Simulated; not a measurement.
Pa III, configuration [Rn] 5f2 6d1 (the NIST ground configuration).

Method: Dirac Kohn-Sham, revPBE, spin-unpolarised, spherical densities, point nucleus; open shells are shared between the two j in proportion to 2j + 1; computed with a radial shooting solver on a logarithmic mesh with Libxc functionals.

Energy parts (hartree):
| part | energy |
|---|---|
| total | -27301.8460 |
| kinetic | 33310.3541 |
| electron-nucleus | -70305.2343 |
| Hartree | 10162.3768 |
| exchange-correlation | -469.3426 |

Orbitals (lengths in bohr, moments of r in powers of bohr; <r^-3> diverges for s and p1/2):
| orbital | occ. | eigenvalue (hartree) | <r^4> | <r^-3> | small-component weight |
|---|---|---|---|---|---|
| 1s1/2 | 2 | -4145.660 | 2.070e-07 | - | 1.24e-01 |
| 2s1/2 | 2 | -771.3599 | 0.00002827 | - | 2.93e-02 |
| 2p1/2 | 2 | -743.3105 | 0.00001625 | - | 2.94e-02 |
| 2p3/2 | 4 | -610.0044 | 0.00003017 | 33950 | 2.49e-02 |
| 3s1/2 | 2 | -194.2917 | 0.001007 | - | 1.00e-02 |
| 3p1/2 | 2 | -181.5994 | 0.0008570 | - | 9.97e-03 |
| 3p3/2 | 4 | -150.9725 | 0.001346 | 8381 | 8.66e-03 |
| 3d3/2 | 4 | -130.8937 | 0.0008547 | 1489 | 8.56e-03 |
| 3d5/2 | 6 | -124.6479 | 0.0009731 | 1153 | 8.23e-03 |
| 4s1/2 | 2 | -49.47449 | 0.02059 | - | 3.62e-03 |
| 4p1/2 | 2 | -43.78490 | 0.02107 | - | 3.51e-03 |
| 4p3/2 | 4 | -35.84675 | 0.03182 | 2195 | 3.01e-03 |
| 4d3/2 | 4 | -26.79018 | 0.03370 | 364.8 | 2.80e-03 |
| 4d5/2 | 6 | -25.32676 | 0.03781 | 275.1 | 2.68e-03 |
| 4f5/2 | 6 | -13.43761 | 0.04149 | 67.24 | 2.34e-03 |
| 4f7/2 | 8 | -13.06040 | 0.04389 | 63.01 | 2.29e-03 |
| 5s1/2 | 2 | -11.24486 | 0.3812 | - | 1.14e-03 |
| 5p1/2 | 2 | -9.06254 | 0.4629 | - | 1.05e-03 |
| 5p3/2 | 4 | -7.21764 | 0.7059 | 508.2 | 8.80e-04 |
| 5d3/2 | 4 | -4.03447 | 1.238 | 69.02 | 6.91e-04 |
| 5d5/2 | 6 | -3.76247 | 1.407 | 51.33 | 6.54e-04 |
| 5f5/2 | 0.857143 | -0.56149 | 18.09 | 5.042 | 2.68e-04 |
| 5f7/2 | 1.14286 | -0.53493 | 20.60 | 4.583 | 2.55e-04 |
| 6s1/2 | 2 | -2.13850 | 9.319 | - | 2.75e-04 |
| 6p1/2 | 2 | -1.51589 | 15.14 | - | 2.19e-04 |
| 6p3/2 | 4 | -1.21414 | 24.98 | 80.32 | 1.71e-04 |
| 6d3/2 | 0.4 | -0.52435 | 121.5 | 6.127 | 8.11e-05 |
| 6d5/2 | 0.6 | -0.50063 | 141.3 | 4.457 | 7.51e-05 |

The highest occupied level is 6d5/2 at -13.623 eV. For comparison, the ionisation energy in NIST's Atomic Spectra Database is 18.6 eV (semi-empirical). In exact Kohn-Sham theory the highest level is minus the ionisation energy, but local and semilocal functionals leave it too shallow, through self-interaction and a potential that decays too fast; potentials with the right tail come closer. Summed over all electrons, <r^2> = 62.58 bohr^2, which gives a Langevin (diamagnetic) susceptibility term of -49.6 x 10^-6 cm^3/mol.

Beside tabulated values, note that spin-unpolarised runs miss the spin-polarisation part of the exchange energy of open shells.

Run time: the calculation behind this needed 0.22 s of wall time on one thread (processor not recorded).
